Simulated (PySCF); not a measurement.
**How methods differ on the ionisation energy of Ra⁶⁶⁺**

Ra⁶⁶⁺ [Ar] 3d4 [3d3/2^4, M_J = 0] → Ra⁶⁷⁺ [Ar] 3d3 [3d3/2^3, M_J = 3/2], as a difference of total energies. All numbers are calculated (PySCF 2.14, the two-component X2C-1e Hamiltonian, in an uncontracted even-tempered set (15 s from 23 bohr⁻², ratio 2.8; 13 p from 29 bohr⁻², ratio 2.8; 8 d from 29 bohr⁻², ratio 2.8; 3 f from 95 bohr⁻², ratio 3)). Correlated levels: [Ne] frozen; the 72 highest virtual spinors dropped. "Screened" scales the spin-orbit matrix elements by Boettger's factors to mimic the two-electron term; Breit and QED terms are absent.

```
                    method  ionisation energy (eV)
           GHF (spin-free)                  7643.9
          GMP2 (spin-free)                  7643.9
 GHF (screened spin-orbit)                  7730.6
GMP2 (screened spin-orbit)                  7731.5
```

Breit and QED terms and the two-electron picture change are absent.

The spin-free rows relax to the high-spin LS determinant and lack the spin-orbit shift.

The labels give the starting determinants; with spin-orbit coupling the two ends relaxed to ⟨J²⟩ = 0.00, ⟨L²⟩ = 2.53, ⟨S²⟩ = 2.53 and ⟨J²⟩ = 3.75, ⟨L²⟩ = 7.52, ⟨S²⟩ = 2.11.

For comparison: 7720 ± 40 eV (theoretical estimate listed by NIST; NIST Atomic Spectra Database, ionization energies).
